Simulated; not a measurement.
A set of 12 reactions (atomization), with CCSD(T)/CBS values in kJ/mol:

```
                                                      reaction      ΔE
                    `C[SiH](C)[SeH]` → 2 C• + 8 H• + Se• + Si•  4194.4
                 `N[SiH](O)[SiH2]O` → 7 H• + N• + 2 O• + 2 Si•  4232.9
            `C=C[N]([GeH3])C(C)(C)C` → 6 C• + Ge• + 15 H• + N•  8765.3
                                    `CCC1CCCC1` → 7 C• + 14 H•  8591.4
              `C[CH2][SnH]([CH2]C)[CH2]C` → 6 C• + 16 H• + Sn•  8552.5
                          `COC(C)(OC)OC` → 5 C• + 12 H• + 3 O•  7872.8
              `N[SiH2]/N=C(/N)F` → C• + F• + 6 H• + 3 N• + Si•  4441.4
                   `C[CH](C)[Ge][OH]` → 3 C• + Ge• + 8 H• + O•  4914.3
                       `FC(F)/C=C/I` → 3 C• + 2 F• + 3 H• + I•  3507.2
                    `CN([SiH3])CN` → 2 C• + 10 H• + 2 N• + Si•  5279.8
`B[NH][AlH][SiH](F)Cl` → Al• + B• + Cl• + F• + 5 H• + N• + Si•  3795.3
                          `BN(C=C)CC` → B• + 4 C• + 10 H• + N•  6378.9
```

Program: an electronic-structure code. Geometries: PBE0-D4/def2-TZVP. ΔE: electronic, gas phase. CBS: MP2 limit from def2 TZ/QZ plus the TZ coupled-cluster correction, frozen cores. This one scheme is used for every species, atoms too. For atomizations the MP2-based limit and the directly extrapolated one differ by several kJ/mol either way, and by 10 to 25 for some Ge, Se and Sn compounds, so smaller differences from it don't rank the levels. Double bonds are as drawn, so ΔE can hold a change between cis and trans. Functionals use def2-TZVPP. B3LYP here is the variant with VWN-RPA as its local correlation; programs differ in this. HSE06 is defined as in plane-wave codes. Open shells (•) are unrestricted, without spin–orbit coupling. Spin–orbit coupling would lower the free atoms: a little for Al, B, C, Cl, F, O, Si; clearly for Ge, Se; strongly for I, Sn. def2 core potentials past Kr. For Ge, I, Se, Sn outer-core shells are correlated without core-valence functions, so the limit isn't a true one: a few kJ/mol of doubt a bond, and 10 to 20 or more in all where bonds break to atoms. Scalar relativity is left out up to krypton. One conformer a species, not always the lowest.

(1) Give the mean, mean absolute and largest difference (level minus CCSD(T)/CBS, kJ/mol) for: LDA (SPW92), BLYP-D4, r2SCAN-D4, B97M-V, HSE06-D4, CAM-B3LYP-D4, revPBE, B3LYP, r2SCANh, CAM-B3LYP, LC-ωPBE, MP2/def2-TZVPP, CCSD/def2-TZVPP, CCSD(T)/def2-TZVPP. (Best estimate.)

The largest T1 diagnostic in the set is 0.018, for Al• (customary mark 0.045).

CCSD(T)/CBS is a level of theory with its own doubt, and the functionals carry their triple-zeta basis error, so these figures describe this set and don't rank the functionals.

Results:

(1) Computed: 
```
             level    mean  mean absolute  largest
       LDA (SPW92)   829.4          829.4   1248.3
           BLYP-D4   -16.7           35.9    -92.1
         r2SCAN-D4     2.4           16.1    -33.3
            B97M-V     5.3           13.9     31.3
          HSE06-D4    16.5           34.4     89.4
      CAM-B3LYP-D4    27.2           27.9     66.6
            revPBE  -138.9          138.9   -237.3
             B3LYP   -55.3           55.3   -109.0
           r2SCANh   -38.3           38.3    -71.0
         CAM-B3LYP    -2.8           21.3    -40.6
           LC-ωPBE   -22.8           28.4    -60.5
    MP2/def2-TZVPP   -73.3           77.1   -150.5
   CCSD/def2-TZVPP  -227.1          227.1   -309.9
CCSD(T)/def2-TZVPP  -145.3          145.3   -189.1
```

Wall-clock times of runs on species here (9 to 23 atoms): BLYP-D4/def2-TZVPP single point (12 runs), 1.1 to 7 s each on 2 to 4 threads, plus one NVIDIA H100 GPU for 4 of the runs; PBE0-D4/def2-TZVPP single point (12 runs), 1.5 to 9 s each on 2 to 4 threads, plus one NVIDIA H100 GPU for 4 of the runs; B3LYP-D4/def2-TZVPP single point (12 runs), 2.4 to 16 s each on 2 to 4 threads, plus one NVIDIA H100 GPU for 4 of the runs; r2SCAN-D4/def2-TZVPP single point (12 runs), 2.1 to 9 s each on 2 to 4 threads, plus one NVIDIA H100 GPU for 4 of the runs; PBE0-D4/def2-TZVP relaxation (12 runs), 14 s to 2.2 min each on 2 to 4 threads, plus one NVIDIA H100 GPU for 4 of the runs; CCSD(T)/def2-TZVPP single point (12 runs), 23 s to 31 min each on 2 to 4 threads, plus one NVIDIA H100 GPU for 4 of the runs. They ran on various AMD EPYC, Arm Neoverse and Intel Xeon processors. The hosts and some GPUs were shared, and the program was a development build.
